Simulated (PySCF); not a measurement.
Isomers of C7H14Ge and their computed core-level spectra.

Theory: delta-SCF UKS SCAN, pcX-2 on the ionised atom, pcseg-1 elsewhere, spin-free X2C (PySCF). Geometries: PBE0-D3(BJ)/def2-SVP; isolated species, one conformer each.

Line lists (1s up to Mg, 2p3/2 beyond, nothing for Ge; areas count atoms within a level, one atom standing for each set equivalent by bonding):
1. C 1s: 289.57 (area 1), 289.77 (area 1), 289.88 (area 1), 290.24 (area 1), 290.25 (area 1), 290.34 (area 1), 290.41 (area 1) eV
2. C 1s: 289.54 (area 2), 289.67 (area 1), 290.14 (area 1), 290.26 (area 1), 290.40 (area 1), 290.40 (area 1) eV
3. C 1s: 290.04 (area 1), 290.19 (area 1), 290.19 (area 1), 290.32 (area 1), 290.33 (area 1), 290.36 (area 1), 290.38 (area 1) eV

Structures:
A. `C=C[C@@H]1[GeH2][CH2][C@H]1CC`
B. `C=C[CH2][Ge@H]1[CH2][C@@H](C)[CH2]1`
C. `[GeH3][C@@H]1C[C@H]1C1CCC1`

Question: Match each list to its structure.

Answer: 
- 1 = A: another candidate has the same counts of sites, so positions decide. C 1s: 289.57 terminal =CH2 carbon, 289.77 sp3 carbon bound to germanium, 289.88 sp3 carbon bound to germanium, 290.24 alkene CH carbon, 290.25 chain CH2 carbon, 290.34 four-membered-ring carbon, 290.41 methyl carbon.
- 2 = B: no other candidate has these counts of sites. C 1s: 289.54 sp3 carbon bound to germanium (×2), 289.67 terminal =CH2 carbon, 290.14 sp3 carbon bound to germanium, 290.26 methyl carbon, 290.40 alkene CH carbon, 290.40 four-membered-ring carbon.
- 3 = C: another candidate has the same counts of sites, so positions decide. C 1s: 290.04 sp3 carbon bound to germanium, 290.19 four-membered-ring carbon, 290.19 four-membered-ring carbon, 290.32 four-membered-ring carbon, 290.33 four-membered-ring carbon, 290.36 three-membered-ring carbon, 290.38 three-membered-ring carbon.

1 of these hole states is spin-contaminated (⟨S²⟩ 0.85, against 0.75; counted from 0.85) and less certain.

Run times: 3 timed runs behind this (inputs of 22 atoms) took 4 to 6.4 min of wall time each, on one thread of Arm Neoverse N1. The hosts were shared with other jobs.
